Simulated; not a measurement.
The berkelium ion Bk+, 96 electrons, occupied as [Xe] 4f14 5d10 5f9 6s1.75 6p6 7s1.25 (fractional occupations, a model configuration). Calculated with a radial shooting solver on a logarithmic mesh with Libxc functionals: scalar-relativistic Kohn-Sham, XLYP, spin-polarised, spherical densities, point nucleus; open shells are filled with parallel spins first (spin-orbit coupling, left out, can overturn this in heavy ions).

Normalised radial functions P(r) = r R(r), r in bohr:

r,7s up
0.0009797,0.0268
0.001571,0.0346
0.002538,0.0425
0.004102,0.0474
0.006576,0.0433
0.01063,0.0218
0.01718,-0.0212
0.02754,-0.0647
0.0445,-0.0506
0.07191,0.0532
0.1153,0.0842
0.1863,-0.0950
0.3011,-0.0487
0.4827,0.1927
0.7801,-0.1307
1.261,-0.2364
2.021,0.3344
3.267,0.6171
5.279,0.3050
8.463,0.0441

7s up: eigenvalue -9.922 eV, 6 radial nodes at r = 0.0139, 0.0579, 0.149, 0.325, 0.683, 1.57 bohr, <r> = 3.53 bohr, 90 % of the charge inside 5.11 bohr.

The calculation behind this took 0.43 s on one thread of Arm Neoverse V2. The host was shared with other jobs.
